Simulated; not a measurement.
`[SiH3]B[CH2][SnH3]` + `F[SiH2]C(F)Cl` → `F[SiH2]C(F)[SiH3]` + `ClB[CH2][SnH3]`  (redistribution)

Computed with an electronic-structure code on PBE0-D4/def2-TZVP structures; ΔE is electronic, products minus reactants. CCSD(T)/CBS is the MP2 limit (def2-TZVPP, def2-QZVPP) plus CCSD(T) − MP2 in def2-TZVPP, frozen cores. Functionals use def2-TZVPP. B3LYP here is the variant with VWN-RPA as its local correlation; programs differ in this. Elements past krypton have def2 core potentials. For Sn outer-core shells are correlated without core-valence functions, which leaves a few kJ/mol of doubt a bond. Each species was taken in one conformer, which may not be the lowest.

`[SiH3]B[CH2][SnH3]`:

```xyz
13

Si    0.679   -0.143    1.974
B     0.618    0.833    0.209
C    -0.679    1.093   -0.522
Sn   -0.513   -0.813   -1.645
H     1.794   -1.126    2.069
H     0.872    0.851    3.071
H    -0.592   -0.873    2.261
H     1.650    1.166   -0.309
H    -0.715    1.842   -1.313
H    -1.631    0.989   -0.002
H     0.818   -1.758   -1.151
H    -0.344   -0.396   -3.287
H    -1.958   -1.665   -1.356
```

`F[SiH2]C(F)Cl`:

```xyz
8

F     1.968   -0.606    0.265
Si    0.425   -0.548    0.661
C    -0.436    0.645   -0.541
F    -1.753    0.768   -0.173
Cl   -0.337   -0.005   -2.190
H     0.315   -0.014    2.038
H    -0.181   -1.888    0.521
H    -0.002    1.647   -0.581
```

`F[SiH2]C(F)[SiH3]`:

Z-matrix (Å, degrees):
```
Si
C 1 1.885
F 1 1.601 2 107.6
H 1 1.481 2 110.5 3 -118.3
H 1 1.482 2 110.5 3 118.5
Si 2 1.896 1 116.0 3 62.5
F 2 1.411 1 105.9 3 -176.2
H 2 1.098 1 109.2 3 -60.6
H 6 1.485 2 109.5 1 56.2
H 6 1.486 2 107.8 1 -63.3
H 6 1.484 2 109.7 1 176.7
```

`ClB[CH2][SnH3]`:

Z-matrix (Å, degrees):
```
C
B 1 1.520
Sn 1 2.184 2 104.4
H 1 1.091 2 116.5 3 114.1
H 1 1.091 2 114.8 3 -112.9
Cl 2 1.762 1 120.9 3 -89.2
H 2 1.194 1 123.1 3 86.8
H 3 1.706 1 106.5 2 -168.6
H 3 1.703 1 108.9 2 72.0
H 3 1.705 1 110.3 2 -49.4
```

```tsv
level	ΔE (kJ/mol)
r2SCAN-D4	-151.2
B3LYP-D4	-153.9
B2PLYP	-157.9
B3LYP	-155.9
CCSD/def2-TZVPP	-156.7
HF/def2-QZVPP	-171.5
MP2/def2-QZVPP	-159.0
HF/CBS(def2)	-171.5
```

(1) What does CCSD(T)/CBS give? (Best estimate.)

Largest T1 diagnostic among the species: 0.013.

Answers

(1) Computed: -152.1 kJ/mol. The listed levels differ from it by 0.9, -1.8, -5.8, -3.8, -4.6, -19.4, -6.9, -19.4 kJ/mol.

From PBE to PBE0 (25 % exact exchange), in def2-TZVPP and without D4, ΔE moves by −6.5 kJ/mol. In def2-TZVPP, CCSD(T) changes the Hartree–Fock value by +18.5 kJ/mol (the triples alone add +3.4 kJ/mol) and MP2 changes it by +12.0 kJ/mol.

CCSD(T)/CBS has its own doubt, a few kJ/mol and more with outer-core shells, so smaller differences from it don't rank the levels.

Wall-clock times of runs on species here (8 to 13 atoms): PBE0-D4/def2-TZVPP single point (4 runs), 2.5 to 3.3 s each; r2SCAN-D4/def2-TZVPP single point (4 runs), 3.5 to 5.5 s each; B3LYP-D4/def2-TZVPP single point (4 runs), 3.5 to 5.5 s each; PBE0-D4/def2-TZVP relaxation (4 runs), 24 to 94 s each; CCSD(T)/def2-TZVPP single point (4 runs), 94 s to 3.3 min each; PBE0-D4/def2-TZVP vibrational analysis (2 runs), 92 s to 3.9 min each. They ran on 4 threads of Arm Neoverse V1 or Intel Xeon Platinum 8488C (where recorded). Some hosts were shared with other jobs. The program was a development build.
